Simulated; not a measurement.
Two members of one family (Oligo(furan)), computed with an electronic-structure code in the gas phase. Binding counts from free atoms in the multiplicity of their measured ground term, without zero-point energy. Sets without diffuse functions give affinities that are too small. A dash marks a value that wasn't run or was left out as unsound. The structures are stationary points that may keep the symmetry of their start. Remarks come from the PBE and PBE0 runs and from stability tests at other levels; not every state was tested. A HOMO above zero means that the electron is unbound at that level and held by the basis, or that self-interaction error raises the level; the energy of removing that electron tells which.

First: c1coc(-c2ccc(-c3ccc(-c4ccc(-c5ccc(-c6ccc(-c7ccc(-c8ccco8)o7)o6)o5)o4)o3)o2)c1 (singlet, charge 0, PBE-D4/def2-SVP geometry).

Cartesian coordinates in Å:
```
C -9.7345 5.0220 0.6256
C -10.3856 5.8188 -0.2893
O -9.6379 5.9569 -1.4207
C -8.4877 5.2375 -1.2350
C -7.5364 5.2379 -2.3107
C -7.5247 5.8363 -3.5637
C -6.2974 5.4605 -4.1750
C -5.6316 4.6530 -3.2589
C -4.3646 3.9820 -3.3036
C -3.3764 3.9127 -4.2820
C -2.3433 3.0931 -3.7543
C -2.7592 2.7075 -2.4847
C -2.1640 1.8920 -1.4712
C -2.5762 1.5052 -0.2004
C -1.5416 0.6848 0.3245
C -0.5558 0.6193 -0.6539
C 0.7120 -0.0395 -0.7276
C 1.6881 -0.0944 -1.7175
C 2.7312 -0.9112 -1.2071
C 2.3329 -1.3083 0.0648
C 2.9535 -2.1274 1.0603
C 2.5760 -2.5366 2.3345
C 3.6328 -3.3513 2.8256
C 4.5951 -3.3930 1.8232
C 5.8690 -4.0343 1.7086
C 6.8197 -4.0645 0.6952
C 7.8861 -4.8765 1.1699
C 7.5249 -5.2944 2.4444
C 8.1753 -6.1208 3.4195
C 7.8246 -6.5437 4.6927
C 8.9081 -7.3556 5.1535
C 9.8355 -7.3743 4.1364
O 9.4016 -6.6283 3.0800
O 6.2975 -4.7830 2.7744
O 4.1827 -2.6490 0.7497
O 1.1041 -0.7777 0.3589
O -0.9347 1.3542 -1.7479
O -3.9874 3.2476 -2.2113
O -6.3882 4.5193 -2.1245
C -8.4987 4.6390 0.0149
H -10.0995 4.7416 1.6188
H -11.3459 6.3425 -0.2857
H -8.3151 6.4699 -3.9778
H -5.9356 5.7431 -5.1691
H -3.4038 4.4001 -5.2620
H -1.4006 2.8092 -4.2331
H -3.5185 1.7908 0.2768
H -1.5045 0.1924 1.3017
H 1.6361 0.4028 -2.6909
H 3.6708 -1.1887 -1.6957
H 1.6418 -2.2702 2.8404
H 3.6985 -3.8553 3.7953
H 6.7394 -3.5549 -0.2702
H 8.8160 -5.1369 0.6537
H 6.8987 -6.2917 5.2196
H 8.9920 -7.8671 6.1188
H 10.8130 -7.8499 4.0130
H -7.7078 4.0062 0.4294
```

| level | HOMO (eV) | LUMO (eV) | gap (eV) | vertical IE (eV) | vertical EA (eV) | vertical triplet (eV) | binding per atom (eV) |
| --- | --- | --- | --- | --- | --- | --- | --- |
| PBE-D4/def2-SVP | -4.13 | -2.49 | 1.64 | 5.45 | 1.24 | 1.55 | 5.75 |
| r2SCAN-D4/def2-SVP | -4.27 | -2.53 | 1.74 | – | – | – | 5.51 |
| PBE0-D4/def2-SVP | -4.87 | -1.95 | 2.91 | 5.79 | 1.10 | 1.86 | 5.57 |

Remarks: HOMO above zero (-1 doublet).

Second: c1coc(-c2ccc(-c3ccc(-c4ccc(-c5ccc(-c6ccc(-c7ccc(-c8ccc(-c9ccco9)o8)o7)o6)o5)o4)o3)o2)c1 (singlet, charge 0, PBE-D4/def2-SVP geometry).

Cartesian coordinates in Å:
```
C -9.088 6.704 -7.541
C -8.748 6.573 -6.213
O -7.699 5.715 -6.071
C -7.353 5.283 -7.322
C -6.258 4.357 -7.437
C -5.666 3.737 -8.532
C -4.621 2.924 -8.019
C -4.634 3.094 -6.637
C -3.826 2.541 -5.588
C -2.759 1.646 -5.597
C -2.365 1.475 -4.244
C -3.213 2.274 -3.485
C -3.321 2.529 -2.082
C -4.175 3.328 -1.330
C -3.787 3.162 0.025
C -2.717 2.272 0.025
C -1.917 1.728 1.083
C -1.943 1.913 2.463
C -0.903 1.108 2.999
C -0.300 0.477 1.916
C 0.788 -0.444 1.813
C 1.402 -1.079 0.738
C 2.441 -1.881 1.285
C 2.400 -1.693 2.663
C 3.175 -2.214 3.747
C 3.125 -2.016 5.122
C 4.159 -2.815 5.681
C 4.780 -3.454 4.614
C 5.874 -4.374 4.542
C 6.508 -5.023 3.490
C 7.538 -5.813 4.071
C 7.472 -5.602 5.443
C 8.238 -6.113 6.548
C 9.304 -7.001 6.623
C 9.633 -7.111 8.009
C 8.755 -6.290 8.680
O 7.907 -5.681 7.804
O 6.460 -4.725 5.728
O 4.182 -3.091 3.436
O 1.396 -0.818 2.985
O -0.915 0.854 0.752
O -2.435 1.886 -1.259
O -4.101 2.921 -4.302
O -5.629 3.965 -6.286
C -8.185 5.868 -8.268
H -9.892 7.327 -7.950
H -9.137 7.005 -5.286
H -5.959 3.860 -9.580
H -3.934 2.288 -8.585
H -2.321 1.174 -6.482
H -1.559 0.846 -3.851
H -4.981 3.953 -1.730
H -4.232 3.635 0.907
H -2.636 2.558 3.014
H -0.616 0.991 4.048
H 1.123 -0.965 -0.313
H 3.143 -2.527 0.750
H 2.417 -1.367 5.648
H 4.434 -2.922 6.735
H 6.250 -4.930 2.430
H 8.249 -6.464 3.552
H 9.785 -7.508 5.781
H 10.424 -7.724 8.457
H 8.608 -6.039 9.735
H -8.146 5.711 -9.352
```

Estimate the same table for the second.


```json
{"level": "PBE-D4/def2-SVP", "HOMO (eV)": "-4.07", "LUMO (eV)": "-2.49", "gap (eV)": "1.58", "vertical IE (eV)": "5.31", "vertical EA (eV)": "1.32", "vertical triplet (eV)": "1.50", "binding per atom (eV)": "5.76"}
{"level": "r2SCAN-D4/def2-SVP", "HOMO (eV)": "-4.20", "LUMO (eV)": "-2.53", "gap (eV)": "1.67", "vertical IE (eV)": "–", "vertical EA (eV)": "–", "vertical triplet (eV)": "–", "binding per atom (eV)": "5.52"}
{"level": "PBE0-D4/def2-SVP", "HOMO (eV)": "-4.78", "LUMO (eV)": "-1.95", "gap (eV)": "2.83", "vertical IE (eV)": "5.66", "vertical EA (eV)": "1.15", "vertical triplet (eV)": "1.83", "binding per atom (eV)": "5.58"}
```

Wall times with 58 to 65 atoms in the input: PBE-D4/def2-SVP single point (8 runs), 6 to 14 s each; r2SCAN-D4/def2-SVP single point (2 runs), 9.5 s each; PBE0-D4/def2-SVP single point (8 runs), 5.5 to 26 s each; PBE-D4/def2-SVP relaxation (2 runs), 39 to 65 s each. They ran on one NVIDIA H100 GPU, with 2 threads of AMD EPYC 7R13. Launch command of the longest: `dft run in.yaml --threads 2 --pin off --events-out ev --progress --plain --max-ram 32768MiB --backend cuda --devices 0, --max-vram 18GiB`. This isn't a like-for-like benchmark. The hosts and some GPUs were shared, so the times are rough. The program was a development build.
